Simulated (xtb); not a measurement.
Someone meant to run xtb 6.7.1 with GFN2-xTB on hydrogen isocyanide (CHN), singlet, geometry from GFN2-xTB, atoms displaced at random by about 0.06 Å a coordinate.

Input for xtb:
```
$ xtb mol.xyz --gfn 2 --chrg 0 --uhf 0 --opt --iterations 3 --json

# file mol.xyz
3

C     -0.01098215     0.13549202    -0.75107602
N      0.08224913    -0.04980864     0.40429898
H     -0.13857921     0.00130853     1.33889060
```

It wrote (shortened):

```
          :  PC potential                    false          :
          :  electronic temp.          300.0000000     K    :
          :  accuracy                    1.0000000          :
          :  -> integral cutoff          0.2500000E+02      :
          :  -> integral neglect         0.1000000E-07      :
          :  -> SCF convergence          0.1000000E-05 Eh   :
          :  -> wf. convergence          0.1000000E-03 e    :
          :  Broyden damping             0.4000000          :
          :  net charge                          0          :
          :  unpaired electrons                  0          :
          ...................................................

 iter      E             dE          RMSdq      gap      omega  full diag
   1     -5.4449239 -0.544492E+01  0.114E+01    5.63       0.0  T
   2     -5.4664587 -0.215348E-01  0.977E+00    4.75       1.0  T
   3     -5.5785142 -0.112055E+00  0.504E+00    5.09       1.0  T

   *** convergence criteria cannot be satisfied within 3 iterations ***

         #    Occupation            Energy/Eh            Energy/eV
      -------------------------------------------------------------
         1        2.0000           -0.6533212             -17.7778
         2        2.0000           -0.5903741             -16.0649
         3        2.0000           -0.4905272             -13.3479
         4        2.0000           -0.4887717             -13.3002
         5        2.0000           -0.4125959             -11.2273 (HOMO)
         6                         -0.2256840              -6.1412 (LUMO)
         7                         -0.2156153              -5.8672
ERROR STOP

Error termination. Backtrace:
         8                          0.1319836               3.5915
         9                          0.9588928              26.0928
      -------------------------------------------------------------
                  HL-Gap            0.1869119 Eh            5.0861 eV
             Fermi-level           -0.3191400 Eh           -8.6842 eV

########################################################################
[ERROR] Program stopped due to fatal error
-3- Single point calculation terminated
-2- xtb_calculator_singlepoint: Electronic structure method terminated
-1- scf: Self consistent charge iterator did not converge
########################################################################

abnormal termination of xtb
```

Diagnose this run.

--iterations 3 is too few SCF cycles. The run doesn't converge: `-1- scf: Self consistent charge iterator did not converge`. Mend: leave the default.
```diff
-$ xtb mol.xyz --gfn 2 --chrg 0 --uhf 0 --opt --iterations 3 --json
+$ xtb mol.xyz --gfn 2 --chrg 0 --uhf 0 --opt --json
```
The mended run converges to -5.47216 Eh.
